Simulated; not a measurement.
Reading a saddle point

A first-order saddle point of CH5AlClNO, singlet, PBE0-D4/def2-TZVP, with one imaginary mode of 1423i cm⁻¹:

```
10
angstrom
Al -0.5185 -0.0894 0.8684
N 1.0688 -0.9182 0.2659
O -1.6417 -0.1050 -0.4093
C -0.6121 0.8314 -0.9070
H 0.7070 0.0576 -0.4665
Cl -0.7040 0.3556 2.8946
H 1.0539 -1.8388 -0.1544
H 1.9581 -0.7601 0.7207
H -0.9574 1.8690 -0.8668
H -0.3543 0.5979 -1.9456
```

Computed with an electronic-structure code (basis: def2-TZVPP and def2-QZVPP); correlated methods freeze the cores. Extrapolation: Hartree–Fock as exp(−7.88 √X), correlation as X^−2.97.

Q: Which contacts change along the imaginary mode, and what lies on either side? (A judgement: the text doesn't fix the answer.)

A: By the calculation: The step is CH₅AlClNO ([CH3][O][Al]([NH2])[Cl]) → CH₂AlClO ([Cl][Al]1[CH2][O]1) + NH₃ (still joined by a long Al–N bond), with the molecules in contact on both sides. Shortening one way: Al1–C4, N2–H5; lengthening the same way: Al1–N2, C4–H5.
```json
{"pair": "Al1–C4", "one side (Å)": "2.86", "saddle (Å)": "2.00", "other side (Å)": "1.88"}
{"pair": "N2–H5", "one side (Å)": "3.33", "saddle (Å)": "1.27", "other side (Å)": "1.02"}
{"pair": "Al1–N2", "one side (Å)": "1.76", "saddle (Å)": "1.89", "other side (Å)": "2.00"}
{"pair": "C4–H5", "one side (Å)": "1.10", "saddle (Å)": "1.59", "other side (Å)": "3.11"}
```

Q: Which side is lower, and how far does the saddle lie above each? (Judge from chemistry; the value comes from the calculation.)

A: Computed: The side with Al1–N2, C4–H5 short is lower by 172.0 kJ/mol; the saddle lies 273.0 kJ/mol above it and 100.9 kJ/mol above the other (CCSD(T) at an estimated basis limit (MP2 extrapolated from triple and quadruple zeta, plus CCSD(T) − MP2 in triple zeta); electronic energies).

No T1 diagnostic of these runs exceeds 0.013.

Labels in which every atom is bracketed show which atoms are joined, not bond orders.

For scale, one of the runs: CCSD(T)/def2-TZVPP, 247 basis functions, launched by `dft run in.yaml --threads 4 --pin off --events-out ev --progress --plain --max-ram 9574MiB`. Hardware: 4 CPU threads of an Arm Neoverse V1, shared host. Wall time 2.6 min; peak host memory 5 GiB.
